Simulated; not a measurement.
`[NH2][Cd][O][SiH3]` + `C=CCC(C)C` → `C[CH](C)[Cd][NH2]` + `C=CCO[SiH3]`  (formal exchange of groups at a Cd–O bond)

Program: an electronic-structure code. Geometries: PBE0-D4/def2-TZVP. ΔE: electronic, gas phase. CBS: MP2 limit from def2 TZ/QZ plus the TZ coupled-cluster correction, frozen cores. Elements past krypton have def2 core potentials. For Cd outer-core shells are correlated without core-valence functions, which leaves a few kJ/mol of doubt a bond. Each species was taken in one conformer, which may not be the lowest.

```tsv
level	ΔE (kJ/mol)
HF/def2-TZVPP	133.4
SCS-MP2/def2-QZVPP	126.6
```

Question: What does CCSD(T)/CBS give? (Best estimate.)

Answer: the program gave: +125.7 kJ/mol. The listed levels differ from it by 7.7, 0.9 kJ/mol.

Largest T1 diagnostic among the species: 0.015.

From PBE to PBE0 (25 % exact exchange), in def2-TZVPP and without D4, ΔE moves by +8.2 kJ/mol. The D4 term adds +4.1 kJ/mol with B3LYP and +2.6 kJ/mol with PBE0; it sums over pairs of atoms, weighted by their polarisabilities, and B3LYP, whose exchange is more repulsive, gets the larger term.

B3LYP here is the variant with VWN-RPA as its local correlation; programs differ in this.

CCSD(T)/CBS has its own doubt, a few kJ/mol and more with outer-core shells, so smaller differences from it don't rank the levels.

Wall times of runs on species here (9 to 18 atoms): PBE0-D4/def2-TZVPP single point (4 runs), 2.4 to 15 s each on 2 to 4 threads, plus one NVIDIA H100 GPU for one of the runs; PBE0-D4/def2-TZVP vibrational analysis (2 runs), 1.7 to 3.1 min each on 4 threads. They ran on AMD EPYC 7R13 or Intel Xeon Platinum 8259CL (where recorded). Some hosts and some GPUs were shared, so the times are rough. The program was a development build.
